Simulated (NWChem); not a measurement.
Species: Al$_{2}$H$_{6}$O$_{4}$; SMILES of its parts [OH][AlH][OH].[OH][AlH][OH]

```xyz
12

Al     1.3738     0.0007     0.0329
Al    -1.1967    -0.0512    -0.0271
H      0.0402     1.1617     0.0899
O      2.1988    -0.0110     1.5334
H      1.8304     0.3760     2.3416
O      2.2667     0.0472    -1.4275
H      1.9525    -0.3538    -2.2516
H      0.0923    -1.2131    -0.0853
O     -1.9884     0.0418     1.4997
H     -2.6950    -0.5792     1.7368
O     -1.9121    -0.1746    -1.5889
H     -2.6315     0.4176    -1.8591
```
Atoms are numbered in this order, from 1.

Level: PBE-D3(BJ)/def2-SVP (NWChem), optimised geometry, unscaled harmonic frequencies. 

| frequency (cm⁻¹) | IR intensity (km/mol) |
|---|---|
| 29 | 2.3 |
| 89 | 0.1 |
| 140 | 51.9 |
| 155 | 0.8 |
| 183 | 53.5 |
| 191 | 55.1 |
| 199 | 3.6 |
| 206 | 32.8 |
| 231 | 183.9 |
| 235 | 4.2 |
| 285 | 133.0 |
| 366 | 18.3 |
| 533 | 199.7 |
| 563 | 209.7 |
| 576 | 19.9 |
| 585 | 243.7 |
| 669 | 58.1 |
| 750 | 77.9 |
| 784 | 1.2 |
| 822 | 28.2 |
| 911 | 42.2 |
| 957 | 260.3 |
| 1262 | 155.2 |
| 1363 | 213.5 |
| 1439 | 663.7 |
| 1538 | 234.3 |
| 3811 | 76.7 |
| 3812 | 86.5 |
| 3829 | 0.4 |
| 3830 | 164.8 |

| Item | Value |
|---|---|
| zero-point energy | 43.4 kcal/mol |
| thermal correction to the enthalpy at 298.15 K (with zero-point energy) | 50.9 kcal/mol |
| heat capacity Cv | 36.6 cal/(mol K) |
| entropy at 298.15 K and 1 atm (symmetry number 2) | 101.2 cal/(mol K) |
| dipole moment | 3.27 D |

Rigid rotor and harmonic oscillator; modes under 100 cm⁻¹ make the entropy uncertain.
